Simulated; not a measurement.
Values are calculated unless marked as measured or tabulated.
Rf, configuration [Rn] 5f14 6d1 7s2 7p1 (not the ground configuration).

Code: a radial shooting solver on a logarithmic mesh with Libxc functionals. Model: scalar-relativistic Kohn-Sham, PBE, spin-unpolarised, spherical densities, point nucleus.

Energy parts (eV):
| part | energy |
|---|---|
| total | -1048311.47 |
| kinetic | 1322777.05 |
| electron-nucleus | -2736590.13 |
| Hartree | 381647.03 |
| exchange-correlation | -16145.42 |

Orbitals (lengths in bohr, moments of r in powers of bohr; <r^-3> diverges for s and p1/2; r(max) is where P^2 peaks):
| orbital | occ. | eigenvalue (eV) | <r^4> | <r^2> | <r^-3> | r(max) |
|---|---|---|---|---|---|---|
| 1s | 2 | -158319.8 | 9.732e-08 | 0.0001797 | - | 0.006308 |
| 2s | 2 | -31113.07 | 0.00001247 | 0.002643 | - | 0.03932 |
| 2p | 6 | -24411.29 | 0.00001338 | 0.002577 | 81830 | 0.03521 |
| 3s | 2 | -8152.782 | 0.0004404 | 0.01705 | - | 0.1126 |
| 3p | 6 | -6345.057 | 0.0005950 | 0.01950 | 20860 | 0.1191 |
| 3d | 10 | -5091.286 | 0.0004699 | 0.01646 | 2028 | 0.09804 |
| 4s | 2 | -2224.038 | 0.008409 | 0.07683 | - | 0.2497 |
| 4p | 6 | -1638.150 | 0.01275 | 0.09386 | 5845 | 0.2740 |
| 4d | 10 | -1160.237 | 0.01556 | 0.1013 | 529.7 | 0.2764 |
| 4f | 14 | -689.6277 | 0.01512 | 0.09407 | 123.3 | 0.2350 |
| 5s | 2 | -529.0236 | 0.1313 | 0.3072 | - | 0.5041 |
| 5p | 6 | -339.2250 | 0.2311 | 0.4038 | 1560 | 0.5696 |
| 5d | 10 | -172.2936 | 0.4316 | 0.5375 | 120.3 | 0.6318 |
| 6s | 2 | -80.5669 | 2.996 | 1.445 | - | 1.043 |
| 6p | 6 | -36.1626 | 8.560 | 2.379 | 242.2 | 1.281 |
| 5f | 14 | -20.3325 | 2.279 | 1.064 | 16.35 | 0.7415 |
| 7s | 2 | -7.3768 | 194.3 | 11.17 | - | 2.685 |
| 6d | 1 | -4.0384 | 130.0 | 8.015 | 6.755 | 1.890 |
| 7p | 1 | -2.0309 | 1351 | 28.18 | 14.80 | 4.008 |

The highest occupied level is 7p at -2.031 eV. The density falls to 0.001 e/bohr^3 at r = 5.23 bohr. Summed over all electrons, <r^2> = 102.4 bohr^2, which gives a Langevin (diamagnetic) susceptibility term of -81.1 x 10^-6 cm^3/mol.

The calculation behind this took 0.25 s of wall time on one thread (processor not recorded).
